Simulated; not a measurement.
All-electron atom: La+ in [Xe] 5d2. Calculated with a radial shooting solver on a logarithmic mesh with Libxc functionals: scalar-relativistic Kohn-Sham, SCAN, spin-polarised, spherical densities, finite nucleus; open shells are filled with parallel spins first (spin-orbit coupling, left out, can overturn this in heavy ions); meta-GGA in the generalised Kohn-Sham scheme; Fermi nuclear charge, rms radius 4.855 fm.

Normalised radial functions P(r) = r R(r), r in bohr:

r	5s up	5d up
0.002144	0.0602	0.0000
0.002882	0.0752	0.0000
0.003875	0.0923	0.0001
0.00521	0.1106	0.0001
0.007004	0.1279	0.0003
0.009417	0.1404	0.0006
0.01266	0.1421	0.0014
0.01702	0.1247	0.0030
0.02289	0.0794	0.0065
0.03077	0.0013	0.0134
0.04137	-0.1013	0.0265
0.05562	-0.1973	0.0493
0.07478	-0.2287	0.0845
0.1005	-0.1354	0.1296
0.1352	0.0834	0.1702
0.1817	0.3003	0.1748
0.2443	0.2975	0.1071
0.3285	-0.0256	-0.0413
0.4417	-0.4262	-0.2112
0.5938	-0.4439	-0.2812
0.7983	0.0693	-0.1586
1.073	0.7080	0.1267
1.443	0.9419	0.4321
1.94	0.7132	0.6124
2.609	0.3314	0.6173
3.507	0.0953	0.4758
4.715	0.0145	0.2827
6.339	0.0010	0.1203
8.523	0.0000	0.0328

5s up: eigenvalue -43.938 eV, 4 radial nodes at r = 0.0309, 0.122, 0.323, 0.774 bohr, <r> = 1.58 bohr, 90 % of the charge inside 2.27 bohr. 5d up: eigenvalue -7.516 eV, 2 radial nodes at r = 0.306, 0.952 bohr, <r> = 2.87 bohr, 90 % of the charge inside 4.45 bohr.

Empty levels of this run are not shown, since the potential may be unsettled where no density lies.

Timing: the calculation behind this took 0.34 s of wall time on one thread (processor not recorded).
